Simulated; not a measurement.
## Telling isomers of BH6NSe apart by their spectra

These gas-phase data were calculated for one isomer of BH6NSe at r2SCAN-D4/def2-SVP (harmonic, unscaled wavenumbers; equilibrium rotational constants with average atomic masses):

| Property | Result |
| --- | --- |
| rotational constants | 23.38, 3.323, 3.108 GHz |
| all wavenumbers above 1500 cm⁻¹ | 3557, 3547, 3420, 2566, 2490, 2413, 1625, 1603 |

Candidates:

(1) `[BH3-][SeH+]N`, a singlet
(2) `[NH3+][BH2-][SeH]`, a singlet
(3) `[BH3-][NH2+][SeH]`, a singlet

**Question.** Which candidate do the data belong to?

**Answer.** Candidate (2). 3 modes lie between 3250 and 3800 cm⁻¹, one for each N–H bond, while (1) has 2, (3) has 2.

The same quantities for all candidates:

```tsv
	rotational constants (GHz)	wavenumbers above 1500 cm⁻¹	E above the lowest, r2SCAN-D4/def2-SVP (kcal/mol)
(1)	11.88, 6.421, 4.536	3588, 3472, 2548, 2539, 2435, 2356, 1570	51.4
(2)	23.38, 3.323, 3.108	3557, 3547, 3420, 2566, 2490, 2413, 1625, 1603	0.0
(3)	25.59, 3.643, 3.336	3560, 3474, 2512, 2491, 2438, 2416, 1574	41.0
```

Harmonic stretches to hydrogen usually lie a few per cent above observed fundamentals. Each candidate is one conformer. Programs: an electronic-structure code.

Time and hardware: 6 timed runs behind this (inputs of 9 atoms) took 16 to 80 s of wall time each (median 48 s), on 2 threads of Arm Neoverse V1. Launch command: `dft run input.yaml --threads 2 --pin off --max-ram 4350MiB --events-out events.jsonl --progress --plain --runs-dir runs`. The hosts were shared, so the times are rough. The program was a development build.
